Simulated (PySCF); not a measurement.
# Two-component Hartree-Fock for U⁹⁰⁺ (uranium, charge +90)

Start: 1s2. Calculated with PySCF 2.14 in an even-tempered Gaussian basis (14 s from 380 bohr⁻², ratio 2.4; 12 p from 490 bohr⁻², ratio 2.4; 3 d from 1500 bohr⁻², ratio 2.6; 3 f from 2300 bohr⁻², ratio 2.6): generalised Hartree-Fock with the X2C-1e Hamiltonian and a Gaussian nucleus; one run each with spin-orbit coupling (SO) switched off, then screened by Boettger's factors, then bare.

```tsv
spinor shell	electrons	ε, spin-free (eV)	ε, screened SO (eV)	ε, bare SO (eV)	weight of nominal j (screened SO)	rms radius, screened SO (bohr)
1s1/2	2	-129982.7	-129982.7	-129982.7	1.000	0.0152
```

```
   quantity    spin-free  screened SO      bare SO
E (hartree)  -9630.76998  -9630.76998  -9630.76998
        M_J            0            0            0
       ⟨J²⟩        0.000        0.000        0.000
       ⟨L²⟩        0.000        0.000        0.000
       ⟨S²⟩        0.000        0.000        0.000
```

Breit and QED terms are absent; they matter most for the inner s and p1/2 levels.

Densities and radii are taken from the X2C orbitals without a picture-change correction, which distorts them close to the nucleus.

Without spin-orbit coupling the j labels of p, d and f shells carry no meaning; the spin-free column gives the mean over the occupied spinors of each nl shell.
